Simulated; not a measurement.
Reactions of CH$_{5}$ClSn (`[CH3][SnH2][Cl]`).

Computed with an electronic-structure code on PBE0-D4/def2-TZVP structures; ΔE is electronic, products minus reactants. CBS: MP2 limit from def2 TZ/QZ plus the TZ coupled-cluster correction, frozen cores. This one scheme is used for every species. DFT in def2-TZVPP. def2 core potentials past Kr. For Br, Sn outer-core shells are correlated without core-valence functions, which leaves a few kJ/mol of doubt a bond. Scalar relativity is left out up to krypton. One conformer a species, not always the lowest.

```
                                                                  reaction  CCSD(T)/CBS(def2) (eV)
                        `[CH3][SnH2][Cl]` + CH₃SH → `C[S][SnH2][Cl]` + CH₄                       ?
     `[CH3][SnH2][Cl]` + `N#C[SiH](F)F` → `N#[C][SnH2][Cl]` + `C[SiH](F)F`                   -0.10
                    `[CH3][SnH2][Cl]` + ethanol → `CC[O][SnH2][CH3]` + HCl                    0.76
                `[CH3][SnH2][Cl]` + `C[SiH3]` → `C[SiH2][SnH2][CH3]` + HCl                       ?
                          `[CH3][SnH2][Cl]` + HBr → `[Cl][SnH2][Br]` + CH₄                       ?
   `[CH3][SnH2][Cl]` + `NB(Cl)O[SiH3]` → `[SiH3][O][SnH2][Cl]` + `CB(N)Cl`                    0.54
`[CH3][SnH2][Cl]` + `O=CB(O)[SiH3]` → `[CH3][SnH2][CH]=O` + `OB([SiH3])Cl`                    0.33
`[CH3][SnH2][Cl]` + `FC1C=C1[SiH3]` → `[CH3][SnH]([SiH3])[Cl]` + `FC1C=C1`                   -0.11
            `[CH3][SnH2][Cl]` + `C=CC(C)=O` → `C=[CH][SnH2][Cl]` + acetone                    0.20
                        `[CH3][SnH2][Cl]` + BH₃ → `[BH2][SnH2][CH3]` + HCl                    1.13
```

Q: Fill in the missing values. (Best estimate.)

A: Computed: `[CH3][SnH2][Cl]` + CH₃SH → `C[S][SnH2][Cl]` + CH₄: -0.81 eV; `[CH3][SnH2][Cl]` + `C[SiH3]` → `C[SiH2][SnH2][CH3]` + HCl: +0.77 eV; `[CH3][SnH2][Cl]` + HBr → `[Cl][SnH2][Br]` + CH₄: -1.23 eV.

Largest T1 diagnostic: 0.016, for `O=CB(O)[SiH3]`.

Wall-clock times of runs on species here (2 to 15 atoms): PBE0-D4/def2-TZVPP single point (28 runs), 0.2 to 16 s each on 2 to 4 threads, plus one NVIDIA H100 GPU for 2 of the runs; PBE0-D4/def2-TZVP vibrational analysis (24 runs), 1.5 s to 5.9 min each on 2 to 4 threads. They ran on various AMD EPYC, Arm Neoverse and Intel Xeon processors (where recorded). Some hosts and some GPUs were shared, and the program was a development build.
